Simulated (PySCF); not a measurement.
Compound: CH10B2P2S.
Numbering: `[CH3:1][S:2][BH-:3]1[PH2+:4][BH2-:5][PH2+:6]1` (hydrogens: H7, H8, H9 on C1; H10 on B3; H11, H12 on P4; H13, H14 on B5; H15, H16 on P6)

Level of theory: PySCF, PBE0-D3(BJ)/def2-SVP geometry optimisation, gas phase.

**Question.** What internal coordinates does the optimisation give?

**Answer.** 
| bond | length (Å) |
| --- | --- |
| C1–S2 | 1.814 |
| S2–B3 | 1.856 |
| B3–P4 | 1.970 |
| P4–B5, B5–P6 | 1.970 |
| B3–P6 | 2.009 |
| C1–H7, C1–H8, C1–H9 | 1.100 |
| B3–H10 | 1.221 |
| P4–H11, P6–H15 | 1.416 |
| P4–H12, P6–H16 | 1.416 |
| B5–H13 | 1.218 |
| B5–H14 | 1.210 |

Bonds in one row agree within 0.01 Å and their mean is given. A selection of angles:
| angle | degrees |
| --- | --- |
| S2–C1–H7 | 111.5 |
| S2–C1–H8 | 107.8 |
| H7–C1–H8 | 108.5 |
| H7–C1–H9 | 109.2 |
| C1–S2–B3 | 100.6 |
| S2–B3–P4 | 117.0 |
| S2–B3–P6 | 122.7 |
| S2–B3–H10 | 117.0 |
| P4–B3–P6 | 85.1 |
| P4–B3–H10 | 105.7 |
| P6–B3–H10 | 104.2 |
| B3–P4–B5 | 91.5 |
| B3–P4–H11 | 112.3 |
| B3–P4–H12 | 118.1 |
| B5–P4–H11 | 114.2 |
| B5–P4–H12 | 120.3 |
| H11–P4–H12 | 101.1 |
| P4–B5–P6 | 86.1 |
| P4–B5–H13 | 105.9 |
| P4–B5–H14 | 118.7 |
| H13–B5–H14 | 116.4 |
| B5–P6–H15 | 114.5 |
| B5–P6–H16 | 118.2 |
| B3–P6–B5 | 90.4 |
| B3–P6–H15 | 113.3 |
| B3–P6–H16 | 119.9 |

Dihedral angles: C1–S2–B3–P4 -169° (antiperiplanar); S2–B3–P4–B5 -144° (anticlinal); B3–P4–B5–P6 20° (synperiplanar); P4–B5–P6–B3 -19° (synperiplanar); S2–B3–P6–B5 139° (anticlinal). The mirror-image conformer, all signs reversed, is as good.

The 4-membered ring B3–P4–B5–P6 has internal angles of 85.1° to 91.5° (sum 353°, against 360° for a flat polygon); it is puckered, 0.17 Å rms from its mean plane, widest ring torsion 20°. The B–P distances run from 1.970 Å (B5–P6, drawn single) to 2.009 Å (B3–P6, drawn single), a spread of 0.039 Å. B3 (four-coordinate boron) has angles from 85.1° to 122.7°. P4 (phosphorus bonded to 2 B and 2 H) has angles from 91.5° to 120.3°. B5 (four-coordinate boron) has angles from 86.1° to 119.2°.

Point group: C1 (no symmetry element, even within 0.4 Å). Stationary, but not proved a minimum. The numbers are those of one conformer.

Timing: the PBE0-D3(BJ)/def2-SVP geometry optimisation behind this (16 atoms in its input) took 96 s on one thread (processor not recorded).
